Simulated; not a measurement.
Species: Ga11N11H28 rod of 4 cages (charge 0, multiplicity 1).

All values below come from an electronic-structure code with PBE-D3(BJ)/def2-SVP. No frequencies were computed at this level.

Input:
```yaml
crystal:
  periodic: [false, false, false]
  atoms:
    - { symbol: Ga, position_ang: [0.550541, -1.74226, -0.638751] }
    - { symbol: N, position_ang: [-0.499532, -2.735158, 0.642658] }
    - { symbol: N, position_ang: [-0.505217, -0.505209, -1.55522] }
    - { symbol: N, position_ang: [1.717078, -0.547857, 0.63388] }
    - { symbol: Ga, position_ang: [-1.65461, -3.925155, -0.546528] }
    - { symbol: Ga, position_ang: [-1.607389, -1.607367, -2.799599] }
    - { symbol: Ga, position_ang: [-1.833221, -1.833205, 1.663629] }
    - { symbol: Ga, position_ang: [-1.742255, 0.55056, -0.638747] }
    - { symbol: Ga, position_ang: [0.505535, 0.505534, -2.826045] }
    - { symbol: Ga, position_ang: [0.505319, 0.505311, 1.61355] }
    - { symbol: Ga, position_ang: [2.750008, 0.407361, -0.691839] }
    - { symbol: N, position_ang: [-2.724612, -2.72458, -1.635502] }
    - { symbol: N, position_ang: [-2.735162, -0.499505, 0.642662] }
    - { symbol: N, position_ang: [-0.558052, -0.558051, 2.849302] }
    - { symbol: N, position_ang: [-0.547838, 1.717083, 0.633884] }
    - { symbol: N, position_ang: [1.70448, 1.704465, -1.605304] }
    - { symbol: Ga, position_ang: [-3.925173, -1.654568, -0.546525] }
    - { symbol: Ga, position_ang: [0.407389, 2.750005, -0.691835] }
    - { symbol: N, position_ang: [1.686041, 1.686018, 2.831253] }
    - { symbol: N, position_ang: [3.888246, 1.658878, 0.583561] }
    - { symbol: Ga, position_ang: [2.858944, 2.858911, 1.73985] }
    - { symbol: N, position_ang: [1.65892, 3.888227, 0.583565] }
    - { symbol: H, position_ang: [1.582747, -2.574589, -1.418474] }
    - { symbol: H, position_ang: [0.055966, -3.398834, 1.197387] }
    - { symbol: H, position_ang: [2.290591, -1.188107, 1.194435] }
    - { symbol: H, position_ang: [-0.633904, -4.715274, -1.411252] }
    - { symbol: H, position_ang: [-2.560688, -4.669295, 0.488297] }
    - { symbol: H, position_ang: [-0.617115, -2.530981, -3.571582] }
    - { symbol: H, position_ang: [-2.530994, -0.617083, -3.571579] }
    - { symbol: H, position_ang: [-2.605735, -2.605712, 2.729149] }
    - { symbol: H, position_ang: [-2.574575, 1.582776, -1.418467] }
    - { symbol: H, position_ang: [1.574521, -0.358111, -3.557157] }
    - { symbol: H, position_ang: [-0.358101, 1.574531, -3.557154] }
    - { symbol: H, position_ang: [3.765682, -0.434877, -1.456314] }
    - { symbol: H, position_ang: [-3.305389, -3.30535, -2.255946] }
    - { symbol: H, position_ang: [-3.398832, 0.055999, 1.197393] }
    - { symbol: H, position_ang: [-1.173819, -0.017978, 3.462556] }
    - { symbol: H, position_ang: [-0.017984, -1.173825, 3.462554] }
    - { symbol: H, position_ang: [-1.188081, 2.290601, 1.194441] }
    - { symbol: H, position_ang: [2.247927, 2.247908, -2.285342] }
    - { symbol: H, position_ang: [-4.715283, -0.633852, -1.411245] }
    - { symbol: H, position_ang: [-4.669321, -2.56064, 0.488301] }
    - { symbol: H, position_ang: [-0.43484, 3.765689, -1.456306] }
    - { symbol: H, position_ang: [1.09646, 2.247801, 3.45337] }
    - { symbol: H, position_ang: [2.247819, 1.096431, 3.453368] }
    - { symbol: H, position_ang: [4.531542, 1.064555, 1.117186] }
    - { symbol: H, position_ang: [4.495906, 2.202066, -0.03895] }
    - { symbol: H, position_ang: [3.729748, 3.729704, 2.650184] }
    - { symbol: H, position_ang: [1.064604, 4.531529, 1.117192] }
    - { symbol: H, position_ang: [2.202113, 4.495883, -0.038946] }
basis:
  gaussian: { orbitals: def2-svp }
hamiltonian:
  xc: pbe
  dispersion: d3bj
relax:
  max_steps: 150
  f_tol: 0.02
scf:
  lower_state_search: "off"
```

Output:

```
Functional definition: PBE
these checks for a lower state are left out or cut short: stability, starts, cluster_reference, orbital_swaps, neighbouring_geometries, increment
7421 factors; their error is unknown
mean field evaluation 1: about -592741.3654 eV, gradient 2.2e2 eV
mean field evaluation 2: about -592384.5049 eV, gradient 4.3e2 eV
mean field evaluation 4: about -592823.7042 eV, gradient 3.8e1 eV
mean field evaluation 8: about -592827.1080 eV, gradient 2.1e0 eV
mean field evaluation 16: about -592826.7565 eV, gradient 4.8e-2 eV
mean field evaluation 32: about -592826.7565 eV, gradient 3.9e-6 eV
mean field -592826.75647126 eV, -21785.9814679110 hartree, gradient 3.9e-6 eV, S^2 0.000000; 0 other end points of the search recorded, 0 dependent functions left out
reference -592826.75656726 eV, -21785.9814714387 hartree; 223, 223 occupied and 423, 423 virtual orbitals, 7421 factors
relax step   1: F+E_penalty+E_count = -592829.46537675 eV  Δ(F+E_penalty+E_count) = +0.000e0 eV  max|allowed force component| = 1.164e0 eV/Å  Δτ_max = 0.0000 Å  (28 SCF iters, accepted)
these checks for a lower state are left out or cut short: stability, starts, cluster_reference, orbital_swaps, neighbouring_geometries, increment
7421 factors; their error is unknown
mean field -592827.68363976 eV, -21786.0155407247 hartree, gradient 1.2e-6 eV, S^2 0.000000; 0 other end points of the search recorded, 0 dependent functions left out
reference -592827.68373757 eV, -21786.0155443192 hartree; 223, 223 occupied and 423, 423 virtual orbitals, 7421 factors
relax step   2: F+E_penalty+E_count = -592830.31311096 eV  Δ(F+E_penalty+E_count) = -8.477e-1 eV  max|allowed force component| = 1.965e-1 eV/Å  Δτ_max = 0.1925 Å  (28 SCF iters, accepted)
these checks for a lower state are left out or cut short: stability, starts, cluster_reference, orbital_swaps, neighbouring_geometries, increment
7421 factors; their error is unknown
mean field -592827.82070281 eV, -21786.0205776989 hartree, gradient 2.6e-6 eV, S^2 0.000000; 0 other end points of the search recorded, 0 dependent functions left out
reference -592827.82080144 eV, -21786.0205813237 hartree; 223, 223 occupied and 423, 423 virtual orbitals, 7421 factors
relax step   3: F+E_penalty+E_count = -592830.41408865 eV  Δ(F+E_penalty+E_count) = -1.010e-1 eV  max|allowed force component| = 1.379e-1 eV/Å  Δτ_max = 0.1243 Å  (22 SCF iters, accepted)
these checks for a lower state are left out or cut short: stability, starts, cluster_reference, orbital_swaps, neighbouring_geometries, increment
7421 factors; their error is unknown
mean field -592827.83354689 eV, -21786.0210497102 hartree, gradient 1.3e-6 eV, S^2 0.000000; 0 other end points of the search recorded, 0 dependent functions left out
reference -592827.83364565 eV, -21786.0210533397 hartree; 223, 223 occupied and 423, 423 virtual orbitals, 7421 factors
relax step   4: F+E_penalty+E_count = -592830.42289863 eV  Δ(F+E_penalty+E_count) = -8.810e-3 eV  max|allowed force component| = 3.288e-2 eV/Å  Δτ_max = 0.0318 Å  (22 SCF iters, accepted)
these checks for a lower state are left out or cut short: stability, starts, cluster_reference, orbital_swaps, neighbouring_geometries, increment
7421 factors; their error is unknown
mean field evaluation 64: about -592827.8367 eV, gradient 1.5e-6 eV
mean field -592827.83671305 eV, -21786.0211660644 hartree, gradient 1.5e-6 eV, S^2 0.000000; 0 other end points of the search recorded, 0 dependent functions left out
reference -592827.83681188 eV, -21786.0211696963 hartree; 223, 223 occupied and 423, 423 virtual orbitals, 7421 factors
relax step   5: F+E_penalty+E_count = -592830.42581050 eV  Δ(F+E_penalty+E_count) = -2.912e-3 eV  max|allowed force component| = 1.868e-2 eV/Å  Δτ_max = 0.0271 Å  (22 SCF iters, accepted)
Total energy: -592830.42590933 eV, -21786.1163172726 hartree
Atom 0 at     0.539043    -1.796595    -0.685367 Å, force    -0.010045     0.005261    -0.005538 eV/Å
Atom 1 at    -0.604480    -2.776890     0.581184 Å, force     0.006029    -0.002487    -0.001413 eV/Å
Atom 2 at    -0.565292    -0.565283    -1.672398 Å, force     0.006158     0.006158     0.003151 eV/Å
Atom 3 at     1.707207    -0.508890     0.549850 Å, force     0.008424     0.003963    -0.003384 eV/Å
Atom 4 at    -1.746881    -4.110732    -0.545606 Å, force    -0.000670     0.006962    -0.004305 eV/Å
Atom 5 at    -1.729067    -1.729043    -2.920093 Å, force     0.003755     0.003755     0.007716 eV/Å
Atom 6 at    -1.833090    -1.833074     1.734300 Å, force    -0.003805    -0.003805     0.010662 eV/Å
Atom 7 at    -1.796590     0.539063    -0.685363 Å, force     0.005261    -0.010045    -0.005538 eV/Å
Atom 8 at     0.514343     0.514342    -2.925256 Å, force    -0.018683    -0.018683     0.012444 eV/Å
Atom 9 at     0.555428     0.555420     1.632121 Å, force    -0.003327    -0.003327    -0.003358 eV/Å
Atom 10 at     2.879716     0.493346    -0.657294 Å, force    -0.014724    -0.006340    -0.008616 eV/Å
Atom 11 at    -2.806027    -2.805995    -1.606175 Å, force    -0.001071    -0.001071     0.004276 eV/Å
Atom 12 at    -2.776896    -0.604453     0.581188 Å, force    -0.002488     0.006029    -0.001412 eV/Å
Atom 13 at    -0.532766    -0.532765     2.829201 Å, force    -0.005740    -0.005740     0.006628 eV/Å
Atom 14 at    -0.508871     1.707211     0.549853 Å, force     0.003963     0.008424    -0.003384 eV/Å
Atom 15 at     1.702047     1.702032    -1.593330 Å, force     0.009930     0.009930     0.006171 eV/Å
Atom 16 at    -4.110751    -1.746837    -0.545602 Å, force     0.006962    -0.000670    -0.004305 eV/Å
Atom 17 at     0.493375     2.879712    -0.657290 Å, force    -0.006340    -0.014724    -0.008616 eV/Å
Atom 18 at     1.733230     1.733206     2.834915 Å, force     0.002545     0.002545     0.003328 eV/Å
Atom 19 at     3.944012     1.752132     0.655907 Å, force     0.009187     0.013337     0.017404 eV/Å
Atom 20 at     2.970298     2.970263     1.860857 Å, force    -0.001477    -0.001477    -0.002922 eV/Å
Atom 21 at     1.752174     3.943992     0.655911 Å, force     0.013337     0.009187     0.017404 eV/Å
Atom 22 at     1.656576    -2.667633    -1.374138 Å, force    -0.004961     0.002035    -0.001757 eV/Å
Atom 23 at    -0.022667    -3.424394     1.135079 Å, force     0.002556     0.005822    -0.007921 eV/Å
Atom 24 at     2.272490    -1.169923     1.103933 Å, force    -0.008186     0.004138    -0.004044 eV/Å
Atom 25 at    -0.700835    -4.900647    -1.443031 Å, force    -0.001102    -0.001646     0.002750 eV/Å
Atom 26 at    -2.652645    -4.858825     0.530634 Å, force     0.003400     0.001084     0.005961 eV/Å
Atom 27 at    -0.724390    -2.692316    -3.689923 Å, force    -0.000271    -0.000801    -0.000477 eV/Å
Atom 28 at    -2.692330    -0.724356    -3.689919 Å, force    -0.000801    -0.000271    -0.000477 eV/Å
Atom 29 at    -2.563873    -2.563851     2.923436 Å, force     0.002045     0.002045    -0.008444 eV/Å
Atom 30 at    -2.667618     1.656606    -1.374130 Å, force     0.002035    -0.004961    -0.001757 eV/Å
Atom 31 at     1.642084    -0.340422    -3.642383 Å, force     0.000584     0.000708    -0.001864 eV/Å
Atom 32 at    -0.340411     1.642094    -3.642380 Å, force     0.000708     0.000584    -0.001864 eV/Å
Atom 33 at     4.025767    -0.279764    -1.401629 Å, force    -0.000544     0.005308     0.002219 eV/Å
Atom 34 at    -3.395587    -3.395548    -2.219276 Å, force     0.009306     0.009306     0.004655 eV/Å
Atom 35 at    -3.424393    -0.022634     1.135085 Å, force     0.005822     0.002555    -0.007921 eV/Å
Atom 36 at    -1.138516     0.019778     3.453004 Å, force     0.004261    -0.003196    -0.000647 eV/Å
Atom 37 at     0.019772    -1.138522     3.453002 Å, force    -0.003196     0.004261    -0.000647 eV/Å
Atom 38 at    -1.169897     2.272500     1.103939 Å, force     0.004138    -0.008187    -0.004044 eV/Å
Atom 39 at     2.240721     2.240702    -2.289390 Å, force    -0.007143    -0.007143     0.003699 eV/Å
Atom 40 at    -4.900657    -0.700781    -1.443024 Å, force    -0.001646    -0.001102     0.002750 eV/Å
Atom 41 at    -4.858852    -2.652595     0.530638 Å, force     0.001084     0.003399     0.005961 eV/Å
Atom 42 at    -0.279724     4.025772    -1.401621 Å, force     0.005308    -0.000544     0.002219 eV/Å
Atom 43 at     1.136585     2.286503     3.469536 Å, force    -0.000734    -0.007940    -0.005521 eV/Å
Atom 44 at     2.286522     1.136555     3.469534 Å, force    -0.007940    -0.000734    -0.005521 eV/Å
Atom 45 at     4.590719     1.156486     1.196219 Å, force    -0.001703    -0.002473    -0.008563 eV/Å
Atom 46 at     4.575974     2.301125     0.051802 Å, force     0.000620    -0.002621     0.002501 eV/Å
Atom 47 at     3.847721     3.847676     2.834456 Å, force    -0.005727    -0.005727    -0.001580 eV/Å
Atom 48 at     1.156536     4.590705     1.196225 Å, force    -0.002473    -0.001703    -0.008563 eV/Å
Atom 49 at     2.301173     4.575950     0.051806 Å, force    -0.002621     0.000620     0.002501 eV/Å
Dipole moment:     2.632828     2.632795     3.087335 e Å
Checks for a lower state left out: stability, starts, cluster_reference, orbital_swaps, neighbouring_geometries, increment
```

Cost: very roughly 10 core-minutes.
